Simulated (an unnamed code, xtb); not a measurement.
**A geometry optimisation of C2H4CuFSi with r2SCAN-D4/def2-SVP**

The starting geometry of this gas-phase singlet has its atoms placed at random.

```yaml
atoms:
  - { symbol: C, position_ang: [-1.1304, -1.0905, -1.4709] }
  - { symbol: C, position_ang: [0.2054, -1.2327, 0.3062] }
  - { symbol: Cu, position_ang: [1.8344, 1.2191, 0.3639] }
  - { symbol: F, position_ang: [0.8527, 1.9338, -0.8006] }
  - { symbol: Si, position_ang: [-1.6324, -0.6724, 0.0351] }
  - { symbol: H, position_ang: [-0.0884, 1.5723, -0.0839] }
  - { symbol: H, position_ang: [-1.3245, -2.0243, 0.4936] }
  - { symbol: H, position_ang: [1.4094, -0.1857, 0.2681] }
  - { symbol: H, position_ang: [-0.6321, -0.3467, 1.8034] }
```

Q: Guess where an optimisation with r2SCAN-D4/def2-SVP ends from this start.

A: It ends as a structure given below by its coordinates. Distances that change by over a tenth: C1–Si5 (1.64 → 1.93 Å). Contacts that open: C2–Si5 (1.94 → 2.85 Å), Cu3–H6 (2.01 → 2.69 Å), Cu3–H8 (1.47 → 2.74 Å). Contacts that close: C1–C2 (2.23 → 1.39 Å), C1–Cu3 (4.18 → 2.04 Å), C1–H6 (3.18 → 1.10 Å), C2–Cu3 (2.94 → 2.06 Å), C2–H8 (1.60 → 1.10 Å), C2–H9 (1.93 → 1.10 Å), Cu3–Si5 (3.96 → 2.46 Å).

The energy falls by 15.76 eV over 37 steps:

```tsv
step	E − E(last) (eV)
1	15.759
5	8.730
9	5.116
13	3.593
17	1.928
21	1.029
25	0.381
29	0.046
33	0.007
37	0.000
```

Final geometry (Å):

| atom | x (Å) | y (Å) | z (Å) |
| --- | --- | --- | --- |
| C | -0.1574 | -0.8925 | -0.1396 |
| C | 1.0084 | -0.7495 | 0.6026 |
| Cu | 0.2608 | 1.0928 | 0.0701 |
| F | -0.3109 | 2.7169 | -0.1669 |
| Si | -1.7835 | -0.1634 | 0.5962 |
| H | -0.0489 | -1.2792 | -1.1661 |
| H | -2.4327 | 0.0167 | -0.7757 |
| H | 1.9969 | -1.0260 | 0.2104 |
| H | 0.9615 | -0.5428 | 1.6838 |

From the same start GFN2-xTB ends elsewhere, differing in Cu3–Si5 (3.03 against 2.46 Å here).

From so rough a start the end depends on the optimiser's path, so another program may land elsewhere. No frequencies were run, so the end isn't proven a minimum. Run with the unnamed code, 84 s on 2 threads of Intel(R) Xeon(R) 6975P-C (Granite Rapids), with other jobs on the host.
